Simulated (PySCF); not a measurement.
## What settings do to a single point of [ReOCl6]−

The sound run of [ReOCl6]− (singlet) uses PySCF 2.14.0, RKS TPSS, Re def2-SVP with ECP60, O def2-SVP, Cl def2-SVP; non-relativistic Hamiltonian with scalar-relativistic core potentials where named; density fitting; no spin-orbit coupling, grid (50, 194), threshold 1e-8 Eh and 55 cycles, at the relaxed geometry:

```xyz
8

Re    0.0000    0.0000    0.1854
O     0.0000    0.0000    1.8933
Cl    0.0000    0.0000   -2.2109
Cl    2.4529    0.0000    0.0901
Cl    0.7580    2.3328    0.0901
Cl   -1.9844    1.4418    0.0901
Cl   -1.9844   -1.4417    0.0901
Cl    0.7580   -2.3328    0.0901
```

There Re1 has a Mulliken charge of 0.49 e and the dipole about the centre of mass is 0.80 D. Each run below changes one thing and starts from free metal ions and neutral atoms unless it says otherwise; with 55 cycles, smearing, a level shift and second-order steps follow where DIIS fails, and their cycles count. Energy shifts count from the sound run.

```json
{"change": "threshold 0.001", "outcome": "converged", "cycles": "9", "energy shift (eV)": "0.0460", "largest force component (eV/Å)": "0.98", "charge on Re1 (e)": "0.43", "dipole about the centre of mass (D)": "0.18"}
{"change": "charge changed by +4, spin kept, limit 71 cycles", "outcome": "not converged", "cycles": "71", "energy shift (eV)": "–", "largest force component (eV/Å)": "–", "charge on Re1 (e)": "–", "dipole about the centre of mass (D)": "–"}
```

Question: One further run converged with energy shift (eV) 3.29, largest force component (eV/Å) 6.74, charge on Re1 (e) 0.60, dipole about the centre of mass (D) 0.72. Which change was it?
A. all coordinates × 1.12
B. grid (99, 590)
C. start from a density of up to 30 smeared cycles (not counted)

Answer: A.

Question: And the other changes listed?

Answer: 
```csv
change,outcome,cycles,energy shift (eV),largest force component (eV/Å),charge on Re1 (e),dipole about the centre of mass (D)
"grid (99, 590)",converged,16,0.0222,0.02,0.49,0.80
start from a density of up to 30 smeared cycles (not counted),converged,13,0.0000,0.02,0.49,0.80
```

Forces carry noise of the integration grid, about 0.01 to 0.03 eV/Å.

No frequency check is given that shows the relaxed geometry to be a minimum. The gap of the closed shell is small, and it wasn't tested for a lower spin-broken solution at this geometry.

Cost: 7 timed runs behind this (inputs of 8 atoms; 1 unconverged or failed) lasted 14 s to 3 min of wall time each (median 51 s), on 4 threads of AMD EPYC (Zen 3). The hosts were shared, so the times are rough.
